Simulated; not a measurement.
CH4ClSiSn+: where a starting geometry ends

The starting geometry of this gas-phase singlet was optimised with GFN2-xTB.

```yaml
atoms:
  - { symbol: C, position_ang: [-0.8288, 1.1267, 0.0882] }
  - { symbol: Cl, position_ang: [3.6406, -1.0269, 0.1294] }
  - { symbol: Si, position_ang: [0.4946, 0.6662, -1.2054] }
  - { symbol: Sn, position_ang: [2.0643, -1.7146, -1.4349] }
  - { symbol: H, position_ang: [-0.4302, 1.8488, 0.8020] }
  - { symbol: H, position_ang: [-1.6897, 1.5987, -0.3860] }
  - { symbol: H, position_ang: [-1.1958, 0.2730, 0.6563] }
  - { symbol: H, position_ang: [0.7954, 2.0164, -1.7638] }
```

Q: Predict what it relaxes into with PBE0-D3(BJ)/def2-SVP.

A: A new bond forms, giving a structure with Cl2 bridging Si3 and Sn4, given below by its coordinates. Distances that change by over a tenth: Cl2–Sn4 (2.32 → 2.63 Å). Contacts that close: Cl2–Si3 (3.81 → 2.23 Å).

The energy falls by 1.07 eV over 17 steps:

| step | E − E(last) (eV) |
| --- | --- |
| 1 | 1.070 |
| 3 | 0.859 |
| 5 | 0.689 |
| 6 | 0.537 |
| 8 | 0.168 |
| 10 | 0.007 |
| 12 | 0.001 |
| 13 | 0.000 |
| 15 | 0.000 |
| 17 | 0.000 |

Final geometry (Å):

```xyz
8

C    -0.6255    0.9940    0.1392
Cl    2.5126   -0.1167    0.1462
Si    0.7662    0.6293   -1.0291
Sn    1.6325   -1.7658   -1.7034
H    -0.3525    1.8354    0.7956
H    -1.5082    1.2916   -0.4510
H    -0.8941    0.1251    0.7563
H     1.3194    1.7954   -1.7682
```

No frequencies were run, so the end isn't proven a minimum. Atoms past krypton carry core potentials, without spin–orbit terms. Run with an electronic-structure code, 2.4 min on 1 thread of AMD EPYC (Zen 3), with other jobs on the host.
